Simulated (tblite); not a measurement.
Species: C5H11FN (charge +1).
Numbering: `[CH3:1][N+:2]([CH3:3])([CH3:4])/[CH:5]=[CH:6]/[F:7]` (hydrogens: H8, H9, H10 on C1; H11, H12, H13 on C3; H14, H15, H16 on C4; H17 on C5; H18 on C6)

Computed geometry: GFN2-xTB, gas phase.

Problem. What internal coordinates does the optimisation give?

Solution. 
```csv
bond,length (Å),order
"C1–N2, N2–C3, N2–C4",1.478,single
N2–C5,1.454,single
C5=C6,1.325,double
C6–F7,1.317,single
C1–H8 and 8 like bonds,1.089,single
C5–H17,1.081,single
C6–H18,1.082,single
```

Bonds in one row agree within 0.01 Å and their mean is given. Orders are formal, as drawn. A selection of angles:
```csv
angle,degrees
N2–C1–H8,110.4
H8–C1–H9,109.5
H9–C1–H10,108.4
C1–N2–C3,109.2
C1–N2–C5,112.8
C3–N2–C5,108.1
N2–C5–C6,126.7
N2–C5–H17,114.2
C6–C5–H17,119.0
C5–C6–F7,119.1
C5–C6–H18,128.8
F7–C6–H18,112.1
```

Torsions: C1–N2–C5–C6 5° (synperiplanar); N2–C5–C6–F7 180° (antiperiplanar). The mirror-image conformer, all signs reversed, is as good.

Of the pairs four or more bonds apart, C1···H18 is among the closest relative to their van der Waals radii: 2.66 Å, 92 % of the sum of Bondi's values. C6 (vinylic C–F carbon) is planar (angles 128.8°, 119.1° and 112.1°, sum 360.0°, 0.00 Å off the plane of its three neighbours). N2 (ammonium nitrogen) is tetrahedral (angles from 108.1° to 112.8°). The 4 C–N bonds span 1.454 Å (N2–C5, drawn single) to 1.480 Å (N2–C3, drawn single), a spread of 0.026 Å. C5 (vinylic carbon bearing nitrogen) is planar (angles 126.7°, 119.0° and 114.2°, sum 360.0°, 0.00 Å off the plane of its three neighbours).

Point group: near Cs, missed by 0.22 Å at most; the miss may be what the optimiser left on a soft mode. Its GFN2-xTB frequencies are all real (lowest 74 cm⁻¹).

Wall-clock times with 18 atoms in the input: GFN2-xTB harmonic vibrations run, 0.53 s; GFN2-xTB geometry optimisation, 0.58 s. They ran on one thread of Arm Neoverse V1. This isn't a like-for-like benchmark. The hosts were shared, so the times are rough.
